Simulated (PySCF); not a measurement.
**A computed series M(OCH3)3**

Computed with PySCF 2.14.0, B3LYP, def2-SVP on the ligands, density fitting, scalar-relativistic core potentials, no spin-orbit coupling, vacuum. Each member is relaxed from one template within its symmetry. Distances are means of the shortest metal–ligand contacts, charges and spins Mulliken's; removal energies are rigid, with the ligand's formal charge and no counterpoise, so too large; for an anion taken off a cation in vacuum most of it is the attraction of opposite charges, and multiply charged cations can part far more cheaply with an electron moved from ligand to metal. lcecp potentials hold a fixed number of 4f electrons in the core, out of states, spins and gaps.

**Question.** Order these by the M–OCH3 distance, lowest first.
A. Lu, lcecp-1-SVP with ECP60
B. Gd, lcecp-1-SVP with ECP53
C. Ac, Stuttgart RSC 1997 with ECP60
D. Dy, lcecp-1-SVP with ECP55

**Answer.** A (2.014), D (2.067), B (2.092), C (2.263).

**Question.** What else do they give?

**Answer.** 
```tsv
metal	basis on the metal	point group	M–OCH3 (Å)	charge on M (e)	dipole (D)	removal of one OCH3 (eV)	unstable modes (below −25 cm⁻¹)
Gd	lcecp-1-SVP with ECP53	C3	2.092	1.18	0.07	9.88	3 (soft)
Dy	lcecp-1-SVP with ECP55	C3	2.067	1.15	0.07	10.04	3 (soft)
Lu	lcecp-1-SVP with ECP60	C3	2.014	1.09	0.05	10.37	3 (soft)
Ac	Stuttgart RSC 1997 with ECP60	C3	2.263	1.13	0.04	9.31	not given
```

From Gd to Lu the M–OCH3 distance shrinks by 0.08 Å, the lanthanide contraction, and the energy to remove one OCH3 rises by 0.49 eV.

Members with unstable modes aren't minima as they stand: saddle points kept by symmetry or, where the modes are soft, flat surfaces and noise. Moved off a saddle point of the template and relaxed again: Gd, Dy, Lu, Ac. One start shape was tried for each, so a minimum needn't be the lowest isomer.

Time and hardware: 15 timed runs behind this (inputs of 16 atoms) needed 1.6 s to 4 min of wall time each (median 28 s), on 4 threads of various Arm Neoverse and Intel Xeon processors. The hosts were shared, so the times are rough.
